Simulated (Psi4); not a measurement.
Approach curve of the dimer CH3F ··· Br- (SMILES CF and [Br-]) (charge -1). Monomers: optimised at B3LYP-D3(BJ) (def2-TZVP), held rigid. Orientation: lowest of the rigid-body minima from ten starts at GFN2-xTB. R is the distance of the centres of mass, along which the second monomer moves.

- PBE/def2-TZVPD, counterpoise-corrected (Psi4)
- PBE-D3(BJ)/def2-TZVPD, counterpoise-corrected (Psi4)
- PBE0/def2-TZVPD, counterpoise-corrected (Psi4)
- SAPT0/jun-cc-pVDZ, frozen core (Psi4)

Interaction energies in kJ/mol; the last columns give the difference from SAPT0:

```json
[
 {"R / Å": "3.35", "PBE/def2-TZVPD": "25.63", "PBE-D3(BJ)/def2-TZVPD": "21.02", "PBE0/def2-TZVPD": "25.28", "SAPT0/jun-cc-pVDZ": "27.71", "PBE/def2-TZVPD − SAPT0/jun-cc-pVDZ": "-2.08", "PBE-D3(BJ)/def2-TZVPD − SAPT0/jun-cc-pVDZ": "-6.69", "PBE0/def2-TZVPD − SAPT0/jun-cc-pVDZ": "-2.43"},
 {"R / Å": "3.56", "PBE/def2-TZVPD": "-7.01", "PBE-D3(BJ)/def2-TZVPD": "-11.33", "PBE0/def2-TZVPD": "-8.02", "SAPT0/jun-cc-pVDZ": "-8.13", "PBE/def2-TZVPD − SAPT0/jun-cc-pVDZ": "1.12", "PBE-D3(BJ)/def2-TZVPD − SAPT0/jun-cc-pVDZ": "-3.19", "PBE0/def2-TZVPD − SAPT0/jun-cc-pVDZ": "0.11"},
 {"R / Å": "3.81", "PBE/def2-TZVPD": "-24.15", "PBE-D3(BJ)/def2-TZVPD": "-28.05", "PBE0/def2-TZVPD": "-25.24", "SAPT0/jun-cc-pVDZ": "-27.48", "PBE/def2-TZVPD − SAPT0/jun-cc-pVDZ": "3.33", "PBE-D3(BJ)/def2-TZVPD − SAPT0/jun-cc-pVDZ": "-0.57", "PBE0/def2-TZVPD − SAPT0/jun-cc-pVDZ": "2.25"},
 {"R / Å": "3.98", "PBE/def2-TZVPD": "-28.73", "PBE-D3(BJ)/def2-TZVPD": "-32.30", "PBE0/def2-TZVPD": "-29.69", "SAPT0/jun-cc-pVDZ": "-32.75", "PBE/def2-TZVPD − SAPT0/jun-cc-pVDZ": "4.03", "PBE-D3(BJ)/def2-TZVPD − SAPT0/jun-cc-pVDZ": "0.46", "PBE0/def2-TZVPD − SAPT0/jun-cc-pVDZ": "3.06"},
 {"R / Å": "4.18", "PBE/def2-TZVPD": "-30.38", "PBE-D3(BJ)/def2-TZVPD": "-33.52", "PBE0/def2-TZVPD": "-31.15", "SAPT0/jun-cc-pVDZ": "-34.67", "PBE/def2-TZVPD − SAPT0/jun-cc-pVDZ": "4.30", "PBE-D3(BJ)/def2-TZVPD − SAPT0/jun-cc-pVDZ": "1.15", "PBE0/def2-TZVPD − SAPT0/jun-cc-pVDZ": "3.53"},
 {"R / Å": "4.37", "PBE/def2-TZVPD": "-29.95", "PBE-D3(BJ)/def2-TZVPD": "-32.68", "PBE0/def2-TZVPD": "-30.56", "SAPT0/jun-cc-pVDZ": "-34.21", "PBE/def2-TZVPD − SAPT0/jun-cc-pVDZ": "4.26", "PBE-D3(BJ)/def2-TZVPD − SAPT0/jun-cc-pVDZ": "1.54", "PBE0/def2-TZVPD − SAPT0/jun-cc-pVDZ": "3.65"},
 {"R / Å": "4.65", "PBE/def2-TZVPD": "-27.77", "PBE-D3(BJ)/def2-TZVPD": "-29.89", "PBE0/def2-TZVPD": "-28.20", "SAPT0/jun-cc-pVDZ": "-31.77", "PBE/def2-TZVPD − SAPT0/jun-cc-pVDZ": "4.00", "PBE-D3(BJ)/def2-TZVPD − SAPT0/jun-cc-pVDZ": "1.88", "PBE0/def2-TZVPD − SAPT0/jun-cc-pVDZ": "3.57"},
 {"R / Å": "4.96", "PBE/def2-TZVPD": "-24.69", "PBE-D3(BJ)/def2-TZVPD": "-26.23", "PBE0/def2-TZVPD": "-25.02", "SAPT0/jun-cc-pVDZ": "-28.40", "PBE/def2-TZVPD − SAPT0/jun-cc-pVDZ": "3.71", "PBE-D3(BJ)/def2-TZVPD − SAPT0/jun-cc-pVDZ": "2.17", "PBE0/def2-TZVPD − SAPT0/jun-cc-pVDZ": "3.38"},
 {"R / Å": "5.47", "PBE/def2-TZVPD": "-19.89", "PBE-D3(BJ)/def2-TZVPD": "-20.76", "PBE0/def2-TZVPD": "-20.19", "SAPT0/jun-cc-pVDZ": "-23.27", "PBE/def2-TZVPD − SAPT0/jun-cc-pVDZ": "3.38", "PBE-D3(BJ)/def2-TZVPD − SAPT0/jun-cc-pVDZ": "2.52", "PBE0/def2-TZVPD − SAPT0/jun-cc-pVDZ": "3.08"},
 {"R / Å": "6.15", "PBE/def2-TZVPD": "-15.03", "PBE-D3(BJ)/def2-TZVPD": "-15.44", "PBE0/def2-TZVPD": "-15.38", "SAPT0/jun-cc-pVDZ": "-18.10", "PBE/def2-TZVPD − SAPT0/jun-cc-pVDZ": "3.06", "PBE-D3(BJ)/def2-TZVPD − SAPT0/jun-cc-pVDZ": "2.66", "PBE0/def2-TZVPD − SAPT0/jun-cc-pVDZ": "2.71"},
 {"R / Å": "7.15", "PBE/def2-TZVPD": "-10.54", "PBE-D3(BJ)/def2-TZVPD": "-10.68", "PBE0/def2-TZVPD": "-10.93", "SAPT0/jun-cc-pVDZ": "-13.11", "PBE/def2-TZVPD − SAPT0/jun-cc-pVDZ": "2.58", "PBE-D3(BJ)/def2-TZVPD − SAPT0/jun-cc-pVDZ": "2.43", "PBE0/def2-TZVPD − SAPT0/jun-cc-pVDZ": "2.19"},
 {"R / Å": "8.49", "PBE/def2-TZVPD": "-7.20", "PBE-D3(BJ)/def2-TZVPD": "-7.25", "PBE0/def2-TZVPD": "-7.55", "SAPT0/jun-cc-pVDZ": "-9.17", "PBE/def2-TZVPD − SAPT0/jun-cc-pVDZ": "1.97", "PBE-D3(BJ)/def2-TZVPD − SAPT0/jun-cc-pVDZ": "1.92", "PBE0/def2-TZVPD − SAPT0/jun-cc-pVDZ": "1.62"}
]
```

PBE/def2-TZVPD is furthest from SAPT0/jun-cc-pVDZ at 4.18 (4.30 kJ/mol, above); its mean absolute difference over the points is 3.15 kJ/mol.

PBE-D3(BJ)/def2-TZVPD is furthest from SAPT0/jun-cc-pVDZ at 3.35 (-6.69 kJ/mol, below); its mean absolute difference over the points is 2.26 kJ/mol.

PBE0/def2-TZVPD is furthest from SAPT0/jun-cc-pVDZ at 4.37 (3.65 kJ/mol, above); its mean absolute difference over the points is 2.63 kJ/mol.
